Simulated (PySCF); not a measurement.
## [Nd(CO)2]3+: from a saddle point downhill

PySCF 2.14.0, RKS PBE0, Nd lcecp-1-SVP with ECP49, C def2-SVP, O def2-SVP; non-relativistic Hamiltonian with scalar-relativistic core potentials where named; density fitting; no spin-orbit coupling. Relaxed within the symmetry of its start, the geometry (D∞h) is

```xyz
5

Nd    0.0000    0.0000    0.0000
C     0.0000    0.0000    2.7204
O     0.0000    0.0000    3.8325
C     0.0000    0.0000   -2.7204
O     0.0000    0.0000   -3.8325
```

and its lowest harmonic modes are -44, -44, 223, 232, 232, 243 cm⁻¹ (negative: unstable). It was moved along the lowest mode and relaxed again, within the group C2v that the move left.

Where does it end, and how much lower?

In C2v, 0.168 eV lower, after 19 steps:
```xyz
5

Nd   -1.2510    0.0582    0.0000
C     0.2100   -0.0098    2.2351
O     0.8082   -0.0376    3.1719
C     0.2100   -0.0098   -2.2351
O     0.8082   -0.0376   -3.1719
```

How do the contacts change?


| contact | saddle (Å) | end (Å) |
| --- | --- | --- |
| Nd1–C2 (CO) | 2.720 | 2.671 |
| Nd1–C4 (CO) | 2.720 | 2.671 |


Is the end a minimum?

Yes, as far as the noise of the softest modes lets one tell (those above −25 cm⁻¹ count as noise); lowest modes 28, 235, 248, 252, 253, 254 cm⁻¹.

An lcecp potential fixes the number of 4f electrons, so in runs with it no electron can move into or out of that shell.

State: singlet in the valence, with the 4f electrons in the core potential.

Cost: 4 timed runs behind this (inputs of 5 atoms) needed 19 to 55 s of wall time each, on 2 threads of Arm Neoverse V1. The hosts were shared with other jobs, which can slow a run.
